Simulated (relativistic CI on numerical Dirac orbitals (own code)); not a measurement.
**Electric-dipole transitions in Og81+**

These numbers are calculated, not measured: Dirac-Coulomb-Breit CI, orbitals from a KLI potential per configuration, QED by a radiative potential, unscaled Slater integrals (own radial code, finite nucleus).

CI space (outside the closed core [Ar] 3d10): 4s2.4p6.4d, 4s2.4p6.4f, 4s2.4p5.4d2, 4s2.4p5.4d.4f, 4s.4p6.4d2, 4s.4p6.4d.4f, 4s2.4p6.5s, 4s2.4p6.5p, 4s2.4p5.4d.5s, 4p6.4d3, 4p5.4d4, 4p5.4d3.4f, 4s.4p6.4f2, 4s.4p5.4f3, 4p6.4f3. Double excitations out of closed p, d and f shells are left out; levels of such configurations are missing from the list, as are those of other unlisted configurations, and high levels can miss mixing partners. These lack a partner that the ground configuration has and come out too high: 4s2.4p5.4d.5s.

| λ vac (nm) | Lower | Upper | A (s⁻¹) | gf | Branching (%) |
| --- | --- | --- | --- | --- | --- |
| 0.58444 | 4s2.4p6.4d 2D_5/2 [2] | 4s2.4p5.4d.5s 2D°_5/2 [170] | 5.75e+13 | 1.77e+00 | 99.8 |
| 0.58617 | 4s2.4p6.4d 2D_3/2 [1] | 4s2.4p5.4d.5s 2D°_3/2 [143] | 7.30e+13 | 1.50e+00 | 99.8 |
| 0.58650 | 4s2.4p6.4d 2D_3/2 [1] | 4s2.4p5.4d.5s 2F°_5/2 [142] | 5.91e+13 | 1.83e+00 | 99.8 |
| 0.58832 | 4s2.4p6.4d 2D_5/2 [2] | 4s2.4p5.4d.5s 2F°_7/2 [167] | 5.52e+13 | 2.29e+00 | 99.8 |
| 0.74977 | 4s2.4p6.4d 2D_3/2 [1] | 4s2.4p5.4d2 2D°_3/2 [110] | 1.29e+14 | 4.35e+00 | 99.9 |
| 0.75170 | 4s2.4p6.4f 2F°_7/2 [24] | 4s2.4p5.4d.4f 2D_5/2 [164] | 8.37e+13 | 4.26e+00 | 93.8 |
| 0.75197 | 4s2.4p6.4d 2D_5/2 [2] | 4s2.4p5.4d2 2P°_3/2 [119] | 8.38e+13 | 2.84e+00 | 99.9 |
| 0.75336 | 4s2.4p6.4d 2D_5/2 [2] | 4s2.4p5.4d2 2F°_7/2 [118] | 8.39e+13 | 5.71e+00 | 99.9 |
| 0.75411 | 4s2.4p6.4f 2F°_7/2 [24] | 4s2.4p5.4d.4f 2G_9/2 [162] | 7.73e+13 | 6.59e+00 | 93.7 |
| 0.75527 | 4s2.4p6.4d 2D_5/2 [2] | 4s2.4p5.4d2 2D°_5/2 [117] | 8.43e+13 | 4.32e+00 | 99.9 |
| 0.75647 | 4s2.4p6.4f 2F°_7/2 [24] | 4s2.4p5.4d.4f 2F_7/2 [159] | 6.97e+13 | 4.78e+00 | 79.3 |
| 0.77011 | 4s2.4p6.4d 2D_3/2 [1] | 4s2.4p5.4d2 4G°_5/2 [108] | 2.13e+13 | 1.13e+00 | 99.8 |
| 0.80398 | 4s2.4p5.4d.4f 2I_11/2 [35] | 4s.4p6.4d.4f 4H°_9/2 [185] | 5.95e+13 | 5.76e+00 | 60.0 |
| 0.80429 | 4s2.4p5.4d2 4F°_5/2 [5] | 4s.4p6.4d2 4F_5/2 [121] | 2.76e+13 | 1.61e+00 | 27.4 |
| 0.80430 | 4s2.4p5.4d2 2H°_11/2 [13] | 4s.4p6.4d2 2G_9/2 [132] | 5.74e+13 | 5.57e+00 | 58.3 |
| 0.80489 | 4s2.4p5.4d2 2G°_7/2 [6] | 4s.4p6.4d2 4F_5/2 [121] | 6.52e+13 | 3.80e+00 | 64.8 |
| 0.80547 | 4s2.4p5.4d2 4D°_3/2 [3] | 4s.4p6.4d2 4F_3/2 [120] | 3.90e+13 | 1.52e+00 | 37.8 |
| 0.80700 | 4s2.4p5.4d2 4G°_9/2 [9] | 4s.4p6.4d2 4F_7/2 [129] | 5.68e+13 | 4.44e+00 | 57.2 |
| 0.80719 | 4s2.4p5.4d2 4G°_11/2 [25] | 4s.4p6.4d2 4F_9/2 [157] | 5.65e+13 | 5.52e+00 | 58.8 |
| 0.80729 | 4s2.4p5.4d2 4F°_7/2 [10] | 4s.4p6.4d2 4F_5/2 [130] | 4.29e+13 | 2.51e+00 | 42.8 |
| 1.9832 | 4s2.4p6.4d 2D_3/2 [1] | 4s2.4p6.4f 2F°_5/2 [23] | 1.14e+13 | 4.03e+00 | 100.0 |
| 2.0375 | 4s2.4p5.4d2 4F°_5/2 [5] | 4s2.4p5.4d.4f 4G_7/2 [45] | 3.82e+12 | 1.90e+00 | 76.5 |
| 2.0504 | 4s2.4p5.4d2 2G°_7/2 [6] | 4s2.4p5.4d.4f 2H_9/2 [44] | 4.80e+12 | 3.03e+00 | 98.8 |
| 2.0764 | 4s2.4p5.4d2 2H°_11/2 [13] | 4s2.4p5.4d.4f 2I_13/2 [73] | 3.70e+12 | 3.35e+00 | 100.0 |
| 2.0809 | 4s2.4p6.4d 2D_5/2 [2] | 4s2.4p5.4d2 2D°_5/2 [33] | 1.00e+13 | 3.91e+00 | 99.9 |
| 2.0824 | 4s2.4p6.4d 2D_3/2 [1] | 4s2.4p5.4d2 2P°_1/2 [22] | 8.32e+12 | 1.08e+00 | 100.0 |
| 2.0950 | 4s2.4p6.4d 2D_5/2 [2] | 4s2.4p5.4d2 2P°_3/2 [32] | 7.46e+12 | 1.96e+00 | 99.9 |
| 2.1122 | 4s2.4p6.4d 2D_3/2 [1] | 4s2.4p5.4d2 2D°_3/2 [21] | 7.52e+12 | 2.01e+00 | 99.9 |
| 2.1617 | 4s2.4p6.4d 2D_5/2 [2] | 4s2.4p5.4d2 2F°_7/2 [31] | 4.15e+12 | 2.33e+00 | 100.0 |
| 2.1983 | 4s2.4p6.4f 2F°_5/2 [23] | 4s2.4p5.4d.4f 2G_7/2 [84] | 9.61e+12 | 5.57e+00 | 95.8 |

Terms are leading LS components. Brackets give the number of a level in order of energy, since labels repeat. The list gives strong lines, with weight on those to low levels, without lines whose two gauges differ by over a factor of 2.5, among the lowest 200 of 2163 levels, so that lines to higher ones, which can be the strongest, are missing. Levels whose partners in the same complex of configurations lie outside the list can be far off, and so can their lines. Rates are taken at the computed energies, electric ones in the length gauge.

At this charge energies of transitions that change n are usually good to better than 1 %, and those within a shell (Δn = 0) to a few per cent.

LS names give the leading component of a level, which can be under half, so a name can repeat, a term be missing and a line seem to break the LS rules.

Cost: the run behind this needed 1.1 s on one thread of Intel Xeon 6975P-C (Granite Rapids). The host was shared, so the time is rough.
